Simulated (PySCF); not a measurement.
This PySCF input asks for the NMR shieldings of SMILES [GeH3][NH][Ge@H]([C]#C)[O]C, C₃H₉Ge₂NO; the geometry comes from GFN2-xTB.

```python
import basis_set_exchange as bse
import numpy as np
from pyscf import gto, dft
from pyscf.prop import nmr

atoms = """
C    -1.610460    3.005565    0.671486
C    -1.412934    1.917397    0.199577
Ge   -1.009171    0.230722   -0.586159
N     0.694379    0.044798   -1.222374
Ge    2.225179    0.302060   -0.277092
O    -1.218760   -0.854496    0.766415
C    -0.752505   -2.182512    0.829921
H    -1.806843    3.950645    1.093924
H    -1.926988   -0.094721   -1.750068
H     0.778761    0.252655   -2.206293
H     3.319559   -0.275852   -1.126386
H     2.096885   -0.436844    1.011998
H     2.510461    1.752400   -0.002914
H     0.264344   -2.271336    0.434249
H    -1.406794   -2.855961    0.271021
H    -0.752711   -2.475577    1.881285
"""
names = dict.fromkeys(["C", "Ge", "N", "O", "H"], "pcSseg-1")
basis = {el: gto.basis.parse(bse.get_basis(n, elements=[el], fmt="nwchem")) for el, n in names.items()}
mol = gto.M(atom=atoms, basis=basis, charge=0, verbose=0)
mf = dft.RKS(mol, xc="PBE0")
mf.grids.level = 2
mf.grids.alignment = dft.numint.BLKSIZE   # the property module wants whole blocks of grid points
mf.conv_tol = 1e-9
mf.kernel()

calc = nmr.RKS(mf)   # GIAO
C = mf.mo_coeff
Co = C[:, mf.mo_occ > 0]
resp = mf.gen_response(singlet=True, hermi=2)
def vind(x):   # induced exchange potential for any number of trial vectors
    d = np.einsum("pi,xij,qj->xpq", C, 2 * x.reshape(-1, C.shape[1], Co.shape[1]), Co, optimize=True)
    return np.einsum("xpq,pi,qj->xij", resp(d - d.transpose(0, 2, 1)), C, Co, optimize=True).ravel()
mo1, _ = nmr.rhf.solve_mo1(calc, with_cphf=vind)
sigma = calc.kernel(mo1)
for i, s in enumerate(sigma):   # ppm
    w = np.linalg.eigvalsh((s + s.T) / 2)
    print("%2d %-2s iso %8.1f  s11 %8.1f  s22 %8.1f  s33 %8.1f" % (i, mol.atom_pure_symbol(i), w.mean(), *w))
```

Question: What does it print?

Answer: 
```
 0 C  iso     87.7  s11      1.2  s22      6.6  s33    255.3
 1 C  iso     98.3  s11     -1.4  s22      4.2  s33    292.2
 2 Ge iso   1355.1  s11   1274.0  s22   1334.5  s33   1456.9
 3 N  iso    262.7  s11    230.3  s22    262.3  s33    295.6
 4 Ge iso   1478.1  s11   1349.1  s22   1432.8  s33   1652.3
 5 O  iso    324.8  s11    288.7  s22    318.8  s33    366.8
 6 C  iso    132.2  s11    103.4  s22    109.1  s33    184.1
 7 H  iso     29.9  s11     24.4  s22     24.7  s33     40.7
 8 H  iso     26.3  s11     19.7  s22     20.5  s33     38.7
 9 H  iso     32.3  s11     21.8  s22     29.1  s33     46.1
10 H  iso     27.2  s11     20.1  s22     22.4  s33     39.2
11 H  iso     27.3  s11     19.7  s22     24.5  s33     37.6
12 H  iso     26.9  s11     19.4  s22     22.7  s33     38.6
13 H  iso     27.7  s11     21.9  s22     27.8  s33     33.4
14 H  iso     28.0  s11     23.5  s22     25.1  s33     35.6
15 H  iso     27.7  s11     23.4  s22     24.8  s33     34.9
```

These numbers come from an equivalent density-fitted implementation of the same equations, which agrees with the script to about 0.01 ppm for H and up to a few tenths of a ppm for heavy atoms, so last digits may differ.

Relativistic effects, spin–orbit coupling among them, are left out; they matter for Ge and for the light atoms bonded to it.

Size and cost of the density-fitted run: 212 basis functions, 100 s wall time on 1 thread of an Arm Neoverse N1, shared host; peak memory 1.1 GiB.
